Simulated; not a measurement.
Nudged elastic band run: BBrH4

input.yaml

```yaml
crystal:
  periodic: [false, false, false]
  atoms:
    - { symbol: B, position_ang: [0.00573, -0.83601, -0.417093] }
    - { symbol: H, position_ang: [0.379733, 0.610877, 2.066098] }
    - { symbol: H, position_ang: [1.020016, -0.197379, -0.589124] }
    - { symbol: H, position_ang: [-1.111584, -0.378508, -0.502844] }
    - { symbol: Br, position_ang: [0.179514, -2.689083, -0.020624] }
    - { symbol: H, position_ang: [-0.337408, 0.404803, 2.252788] }
basis:
  gaussian: { orbitals: def2-SVP }
hamiltonian:
  xc: pbe
  dispersion: d4
neb:
  order_check: false
  images: 7
  f_tol: 0.03
  max_iterations: 60
  final_atoms:
    - { symbol: B, position_ang: [0.01037972, -0.82766644, -0.43617555] }
    - { symbol: H, position_ang: [0.01899253, 0.86821506, 2.1157434] }
    - { symbol: H, position_ang: [1.05094754, -0.23837837, -0.62265662] }
    - { symbol: H, position_ang: [-1.08722047, -0.33284117, -0.55965896] }
    - { symbol: Br, position_ang: [0.10589444, -2.66287352, 0.05624796] }
    - { symbol: H, position_ang: [0.03700725, 0.10824445, 2.23570077] }
  initial_path:
    images:
      - { positions_ang: [[0.00573, -0.83601, -0.417093], [0.379733, 0.610877, 2.066098], [1.020016, -0.197379, -0.589124], [-1.111584, -0.378508, -0.502844], [0.179514, -2.689083, -0.020624], [-0.337408, 0.404803, 2.252788]] }
      - { positions_ang: [[0.00030055, -0.65000686, -0.33382328], [0.28975613, 0.5043094, 1.907203], [1.01509803, -0.19627144, -0.61549676], [-1.09868643, -0.3350774, -0.53806638], [0.16496275, -2.5521331, 0.24386087], [-0.23543003, 0.1438794, 2.12552355]] }
      - { positions_ang: [[-0.00512891, -0.46400372, -0.25055357], [0.19977927, 0.39774181, 1.748308], [1.01018006, -0.19516388, -0.64186952], [-1.08578885, -0.29164679, -0.57328876], [0.15041149, -2.4151832, 0.50834574], [-0.13345206, -0.11704421, 1.9982591]] }
      - { positions_ang: [[-0.01055836, -0.27800058, -0.16728385], [0.1098024, 0.29117421, 1.58941301], [1.00526209, -0.19405633, -0.66824228], [-1.07289128, -0.24821619, -0.60851114], [0.13586024, -2.2782333, 0.77283061], [-0.03147409, -0.37796781, 1.87099465]] }
      - { positions_ang: [[-0.01598781, -0.09199743, -0.08401413], [0.01982553, 0.18460661, 1.43051801], [1.00034412, -0.19294877, -0.69461504], [-1.0599937, -0.20478559, -0.64373351], [0.12130899, -2.14128341, 1.03731548], [0.07050388, -0.63889141, 1.7437302]] }
      - { positions_ang: [[-0.00939593, -0.27591469, -0.17205449], [0.01961728, 0.35550872, 1.60182436], [1.01299498, -0.20430617, -0.67662544], [-1.06680039, -0.23679949, -0.62271488], [0.11745535, -2.27168093, 0.7920486], [0.06212972, -0.45210745, 1.86672284]] }
      - { positions_ang: [[-0.00280405, -0.45983194, -0.26009484], [0.01940903, 0.52641083, 1.77313071], [1.02564583, -0.21566357, -0.65863583], [-1.07360709, -0.26881338, -0.60169624], [0.11360171, -2.40207846, 0.54678172], [0.05375556, -0.26532348, 1.98971548]] }
      - { positions_ang: [[0.00378784, -0.64374919, -0.34813519], [0.01920078, 0.69731295, 1.94443705], [1.03829668, -0.22702097, -0.64064623], [-1.08041378, -0.30082728, -0.5806776], [0.10974807, -2.53247599, 0.30151484], [0.0453814, -0.07853952, 2.11270813]] }
      - { positions_ang: [[0.01037972, -0.82766644, -0.43617555], [0.01899253, 0.86821506, 2.1157434], [1.05094754, -0.23837837, -0.62265662], [-1.08722047, -0.33284117, -0.55965896], [0.10589444, -2.66287352, 0.05624796], [0.03700725, 0.10824445, 2.23570077]] }
```

Launched with:

```bash
$ dft run input.yaml --threads 1 --pin off --max-ram 2048MiB --backend cpu --events-out ev --progress --plain --runs-dir out
```

Output, in part (warnings, iteration lines, the closing report on the highest movable image, with atoms numbered from 0):

```
NEB end point (image 0): max|allowed force component| = 2.249e-2 eV/Å (the criterion of neb.relax_end_points is 1.000e-2)
NEB end point (image 8): max|allowed force component| = 3.009e-2 eV/Å (the criterion of neb.relax_end_points is 1.000e-2)
NEB iter   1: max|band force component| = 4.370e0 eV/Å  barrier→ = 1.8961 eV  barrier← = 1.8968 eV  Δτ_max = 0.2000 Å  (204 SCF iters)
NEB iter   2: max|band force component| = 1.907e0 eV/Å  barrier→ = 0.8606 eV  barrier← = 0.8613 eV  Δτ_max = 0.2000 Å  (196 SCF iters)
NEB iter   3: max|band force component| = 1.441e0 eV/Å  barrier→ = 0.5465 eV  barrier← = 0.5472 eV  Δτ_max = 0.1961 Å  (200 SCF iters)
NEB iter   4: max|band force component| = 1.076e0 eV/Å  barrier→ = 0.6319 eV  barrier← = 0.6326 eV  Δτ_max = 0.2000 Å  (181 SCF iters)
NEB iter   5: max|band force component| = 1.425e0 eV/Å  barrier→ = 0.5148 eV  barrier← = 0.5155 eV  Δτ_max = 0.1006 Å  (182 SCF iters)
NEB iter   6: max|band force component| = 1.248e0 eV/Å  barrier→ = 0.3129 eV  barrier← = 0.3136 eV  Δτ_max = 0.1003 Å  (180 SCF iters)
NEB iter   7: max|band force component| = 7.688e-1 eV/Å  barrier→ = 0.1452 eV  barrier← = 0.1459 eV  Δτ_max = 0.1001 Å  (179 SCF iters)
NEB iter   8: max|band force component| = 5.354e-1 eV/Å  barrier→ = 0.1098 eV  barrier← = 0.1105 eV  Δτ_max = 0.1000 Å  (179 SCF iters)
NEB iter   9: max|band force component| = 5.183e-1 eV/Å  barrier→ = 0.1120 eV  barrier← = 0.1127 eV  Δτ_max = 0.0503 Å  (174 SCF iters)
NEB iter  10: max|band force component| = 2.136e-1 eV/Å  barrier→ = 0.0913 eV  barrier← = 0.0921 eV  CI = image 4  Δτ_max = 0.0962 Å  (179 SCF iters)
NEB iter  11: max|band force component| = 3.420e-1 eV/Å  barrier→ = 0.0875 eV  barrier← = 0.0882 eV  CI = image 4  Δτ_max = 0.0501 Å  (177 SCF iters)
NEB iter  12: max|band force component| = 1.327e-1 eV/Å  barrier→ = 0.0856 eV  barrier← = 0.0863 eV  CI = image 4  Δτ_max = 0.1001 Å  (163 SCF iters)
NEB iter  13: max|band force component| = 4.921e-1 eV/Å  barrier→ = 0.0955 eV  barrier← = 0.0962 eV  CI = image 4  Δτ_max = 0.0500 Å  (179 SCF iters)
NEB iter  14: max|band force component| = 2.364e-1 eV/Å  barrier→ = 0.0958 eV  barrier← = 0.0965 eV  CI = image 4  Δτ_max = 0.0498 Å  (179 SCF iters)
NEB iter  15: max|band force component| = 1.255e-1 eV/Å  barrier→ = 0.0891 eV  barrier← = 0.0898 eV  CI = image 4  Δτ_max = 0.0820 Å  (170 SCF iters)
NEB iter  16: max|band force component| = 9.323e-2 eV/Å  barrier→ = 0.0822 eV  barrier← = 0.0829 eV  CI = image 4  Δτ_max = 0.1002 Å  (174 SCF iters)
NEB iter  17: max|band force component| = 1.821e-1 eV/Å  barrier→ = 0.0709 eV  barrier← = 0.0716 eV  CI = image 4  Δτ_max = 0.0503 Å  (175 SCF iters)
NEB iter  18: max|band force component| = 2.028e-1 eV/Å  barrier→ = 0.0607 eV  barrier← = 0.0614 eV  CI = image 4  Δτ_max = 0.0500 Å  (171 SCF iters)
NEB iter  19: max|band force component| = 2.056e-1 eV/Å  barrier→ = 0.0510 eV  barrier← = 0.0517 eV  CI = image 4  Δτ_max = 0.1003 Å  (173 SCF iters)
NEB iter  20: max|band force component| = 1.673e-1 eV/Å  barrier→ = 0.0422 eV  barrier← = 0.0429 eV  CI = image 5  Δτ_max = 0.2000 Å  (173 SCF iters)
NEB iter  21: max|band force component| = 2.432e-1 eV/Å  barrier→ = 0.0145 eV  barrier← = 0.0153 eV  CI = image 5  Δτ_max = 0.1002 Å  (176 SCF iters)
NEB iter  22: max|band force component| = 9.050e-2 eV/Å  barrier→ = 0.0057 eV  barrier← = 0.0064 eV  CI = image 5  Δτ_max = 0.1651 Å  (174 SCF iters)
NEB iter  23: max|band force component| = 2.236e-1 eV/Å  barrier→ = -0.0003 eV  barrier← = 0.0004 eV  CI = image 1  Δτ_max = 0.1850 Å  (173 SCF iters)
NEB iter  24: max|band force component| = 1.307e-1 eV/Å  barrier→ = 0.0007 eV  barrier← = 0.0014 eV  CI = image 5  Δτ_max = 0.0491 Å  (175 SCF iters)
NEB iter  25: max|band force component| = 9.160e-2 eV/Å  barrier→ = -0.0003 eV  barrier← = 0.0004 eV  CI = image 1  Δτ_max = 0.0990 Å  (180 SCF iters)
NEB iter  26: max|band force component| = 4.376e-2 eV/Å  barrier→ = -0.0002 eV  barrier← = 0.0005 eV  CI = image 1  Δτ_max = 0.0212 Å  (169 SCF iters)
NEB iter  27: max|band force component| = 1.794e-2 eV/Å  barrier→ = -0.0002 eV  barrier← = 0.0006 eV  CI = image 1  Δτ_max = 0.0000 Å  (310 SCF iters)
Total energy: -70766.15329635 eV, -2600.6081666195 hartree
Atom 0 at     0.003364    -0.835340    -0.420565 Å, force    -0.000228    -0.002158    -0.008098 eV/Å
Atom 1 at     0.369577     0.648068     2.067180 Å, force    -0.001923    -0.000081     0.000052 eV/Å
Atom 2 at     1.017375    -0.197319    -0.594763 Å, force    -0.000356     0.000475     0.002433 eV/Å
Atom 3 at    -1.113183    -0.377400    -0.513932 Å, force     0.000443     0.002067     0.002705 eV/Å
Atom 4 at     0.175082    -2.685173    -0.013519 Å, force     0.000324     0.000745     0.003064 eV/Å
Atom 5 at    -0.316215     0.361864     2.264800 Å, force     0.001740    -0.001048    -0.000156 eV/Å
Dipole moment:    -0.004084     0.070632     0.027568 e Å
```

The run converged. The highest image is an end point: on this band no image between the ends rises above it.

Final band:

| image | path coordinate (Å) | energy (kJ/mol) |
| --- | --- | --- |
| 0 | 0.00 | 0.0 |
| 1 | 0.06 | 0.0 |
| 2 | 0.17 | 0.0 |
| 3 | 0.28 | -0.1 |
| 4 | 0.39 | -0.1 |
| 5 | 0.50 | -0.1 |
| 6 | 0.61 | -0.2 |
| 7 | 0.72 | -0.2 |
| 8 | 0.84 | -0.1 |

Time of the run: 3.4 min on 1 thread of Arm Neoverse V2, with other jobs on the host, peak memory 0.12 GiB.
